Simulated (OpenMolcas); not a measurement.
**Rn3+: effect of the basis set**

```yaml
Program: OpenMolcas 26.06
Method: "SS-RASPT2, IPEA 0.25 Eh, imaginary shift 0.1 Eh (closed shells correlated: 5d)"
Active_space: 5 electrons in 9 orbitals (RAS2 6s 6p; RAS3 6d, at most 2 electrons)
State_averaging: 2S+1 = 4 odd, 1 root; 2S+1 = 2 odd, 11 roots; 2S+1 = 4 even, 3 roots; 2S+1 = 2 even, 8 roots
Spin-orbit_coupling: state interaction with AMFI integrals over the reference wave functions, term energies averaged over their components
```

A. ANO-R2 [8s7p5d3f1g], X2C, finite nucleus; CASPT2 step of the order of 21 core-seconds
B. ANO-RCC-VTZP [8s7p5d3f2g], DKH2, point nucleus; CASPT2 step roughly 23 core-seconds
C. ANO-RCC-VQZP [9s8p6d4f3g], DKH2, point nucleus; CASPT2 step of the order of 40 core-seconds
D. ANO-RCC [11s10p9d6f4g], DKH2, point nucleus; CASPT2 step about 90 core-seconds

Energies in cm⁻¹ above 6s² 6p³ ²D°_3/2.

```tsv
Level	A	B	C	D
6s² 6p³ ²D°_3/2 [53 %]	0.0	0.0	0.0	0.0
6s² 6p³ ²D°_5/2	7500	6830	6700	6680
6s² 6p³ ²P°_1/2	18130	17840	17730	17680
6s² 6p³ ²P°_3/2 [61 %]	42960	42700	43120	43190
```

A puts 6s² 6p³ ⁴S°_3/2 [49 %] lowest. B puts 6s² 6p³ ⁴S°_3/2 [47 %] lowest. C puts 6s² 6p³ ⁴S°_3/2 [46 %] lowest. D puts 6s² 6p³ ⁴S°_3/2 [45 %] lowest.

Among A to D the level of the table that moves most is 6s² 6p³ ²D°_5/2, by 820 cm-1 (lowest in D, highest in A). Moves below CASPT2's spread within the term are not significant.

Term energies are means over components that CASPT2 splits; among the terms shown or strongly mixed into the levels shown the widest spread is 32 cm-1 (6s² 6p³ ²D°, D). The run also gave levels led by 6s 6p³ 6d, 6s² 6p² 6d, which use shells meant for correlation; these and all levels above them are left out. Spin-orbit splittings of 6p shells tend to come out small when the coupling is added on scalar orbitals. Levels of configurations outside the active space are missing. The table leaves out levels that lie high or whose names do not pair safely across all columns.

A share in square brackets marks a mixed level and gives the weight of the term that names it, the lowest over the columns. ° marks odd parity.

Hardware used for the timed runs behind this: one thread of AMD EPYC 7R13 (Zen 3), where recorded. Some hosts were shared with other jobs.
